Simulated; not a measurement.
Reaction (hydrogenolysis of the Sn–N bond): `[NH2][SnH]1[CH2][S]1` + H₂ → `[CH2]1[S][SnH2]1` + NH₃

Gas-phase electronic energies from the program, PBE0-D4/def2-TZVP geometries. CCSD(T)/CBS is the MP2 limit (def2-TZVPP, def2-QZVPP) plus CCSD(T) − MP2 in def2-TZVPP, frozen cores. This one scheme is used for every species. Functionals use def2-TZVPP. B3LYP here is the variant with VWN-RPA as its local correlation; programs differ in this. Elements past krypton have def2 core potentials. For Sn outer-core shells are correlated without core-valence functions, which leaves a few kJ/mol of doubt a bond. One conformer a species, not always the lowest.

Task: Is it downhill or uphill in electronic energy at CCSD(T)/CBS, and by how much? (An estimate is asked.)

Result: Computed: Downhill: ΔE = -5.8 kcal/mol.

Task: What do these levels give: r2SCAN-D4, PBE, r2SCAN, PBE0, B3LYP, HF/def2-TZVPP, MP2/def2-TZVPP, SCS-MP2/def2-TZVPP, HF/def2-QZVPP, SCS-MP2/def2-QZVPP, HF/CBS(def2), CCSD/CBS(def2)? (An estimate is asked.)

Result: The calculation gave: r2SCAN-D4 -6.3, PBE -7.4, r2SCAN -6.6, PBE0 -8.7, B3LYP -8.4, HF/def2-TZVPP -10.7, MP2/def2-TZVPP -5.1, SCS-MP2/def2-TZVPP -5.8, HF/def2-QZVPP -10.5, SCS-MP2/def2-QZVPP -5.2, HF/CBS(def2) -10.5, CCSD/CBS(def2) -6.9 kcal/mol.

Largest T1 diagnostic among the species: 0.014.

The D4 term adds +1.7 kcal/mol with B3LYP and +1.0 kcal/mol with PBE0; it sums over pairs of atoms, weighted by their polarisabilities, and B3LYP, whose exchange is more repulsive, gets the larger term. From PBE to PBE0 (25 % exact exchange), in def2-TZVPP and without D4, ΔE moves by −1.3 kcal/mol.

Wall-clock times of runs on species here (2 to 9 atoms): PBE0-D4/def2-TZVPP single point (4 runs), 0.05 to 5.5 s each on 2 to 4 threads; CCSD(T)/def2-QZVPP single point (2 runs), 0.15 to 10 s each on 2 threads; PBE0-D4/def2-TZVP relaxation (4 runs), 0.15 to 37 s each on 2 to 4 threads; CCSD(T)/def2-TZVPP single point (4 runs), 0.1 s to 2.4 min each on 2 to 4 threads. They ran on various AMD EPYC and Arm Neoverse processors (where recorded). Some hosts were shared with other jobs. The program was a development build.
